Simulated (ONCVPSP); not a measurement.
# Building the ONCV potential for polonium (LDA (Perdew-Zunger), scalar-relativistic).

Po, optimised norm-conserving Vanderbilt (ONCV), made with ONCVPSP 4.0.1 (LDA (Perdew-Zunger), scalar-relativistic). Core [Xe] 4f14 5d10, reference 6s1 6p5. Waves: 6s: rc 1.40 bohr, ncon 4, nbas 7, qcut 4.6 1/bohr, 1 projector; 6p: rc 2.00 bohr, ncon 4, nbas 7, qcut 4.8 1/bohr, 3 projectors, debl 2.3 Ha. Local part: polynomial inside 1.15 bohr (lpopt 4, dvloc0 2 Ha). Core correction: Teter function fitted to the true core (icmod 2), fcfact 0.55.

All-electron outer shells of the reference configuration (LDA (Perdew-Zunger), scalar-relativistic, ld1.x):

| shell | level (eV) | outermost node (bohr) | outermost maximum (bohr) |
| --- | --- | --- | --- |
| 5p | -107.95 | 0.47 | 0.83 |
| 5d | -34.90 | 0.50 | 0.99 |
| 6s | -18.19 | 0.95 | 1.77 |
| 6p | -6.44 | 1.10 | 2.27 |

(1) Is a potential produced?

## Answers

(1) No. ONCVPSP 4.0.1 stopped with "optimize: ERROR ps0norm > uunorm, code will stop": the continuity conditions at rc already need more norm inside rc than the all-electron wave has, so norm conservation cannot be met. It happened in the s channel.

Timing: the ONCVPSP run behind this lasted 0.21 s of wall time on one thread (processor not recorded).
